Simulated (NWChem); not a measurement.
```json
[
 {"": "A", "SMILES": "[Ti]([F])([NH2])=[S]", "formula": "TiNH2SF", "geometry optimised at": "PBE0/def2-SVP"},
 {"": "B", "SMILES": "[OH2]->[AgH]", "formula": "AgH3O", "geometry optimised at": "PBE-D3(BJ)/def2-SVP"},
 {"": "C", "SMILES": "C1O[Si](N)(F)O1", "formula": "CH4FNO2Si", "geometry optimised at": "B3LYP/6-31G* (spherical d)"},
 {"": "D", "SMILES": "F[Si](F)(F)I", "formula": "SiIF3", "geometry optimised at": "PBE0/def2-SVP"}
]
```

**Question.** Rank by lowest singlet excitation energy, lowest first, as NWChem gives it at BHandHLYP/def2-SVP, TDA; def2 core potentials past Kr. Flexible species stand in one conformer each, which need not be the lowest.

**Answer.** A (2.70 eV), B (4.77 eV), D (6.58 eV), C (8.11 eV)
